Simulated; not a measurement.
The numbers below are computed, except where a source is named.
Problem. These are the eigenvalues of the occupied orbitals of an atom or ion with whole-number occupations (eV). Level of theory: scalar-relativistic Kohn-Sham, r2SCAN, spin-polarised, spherical densities, finite nucleus; meta-GGA in the generalised Kohn-Sham scheme; Fermi nuclear charge, rms radius of each element as measured or else 0.836 A^(1/3) + 0.57 fm (a radial shooting solver on a logarithmic mesh with Libxc functionals).

| orbital | eigenvalue |
|---|---|
| 1s up | -116421.4 |
| 1s down | -116414.5 |
| 2s up | -24440.36 |
| 2s down | -24438.69 |
| 2p up | -20951.68 |
| 2p down | -20947.43 |
| 3s up | -8520.328 |
| 3s down | -8516.637 |
| 3p up | -7534.616 |
| 3p down | -7529.981 |
| 3d up | -6696.645 |
| 3d down | -6691.733 |
| 4s up | -4142.410 |
| 4s down | -4114.163 |
| 4p up | -3771.965 |

Which element is it, and in what charge state? The configuration may be excited. Open shells, if any, are filled with parallel spins first.

Solution. Z = 91, protactinium, charge +58: Pa58+ in [Ar] 3d10 4s2 4p3. The list shows which subshells hold electrons but not how many an open one holds; the 1s level, -4278.4 hartree, gives Z - s = 92.5 by -(Z - s)^2/2, which with screening and relativity narrows Z to a few neighbours, and the depths of the outer levels then fix element, charge and occupations together.

The run behind this took 0.16 s on one thread (processor not recorded).
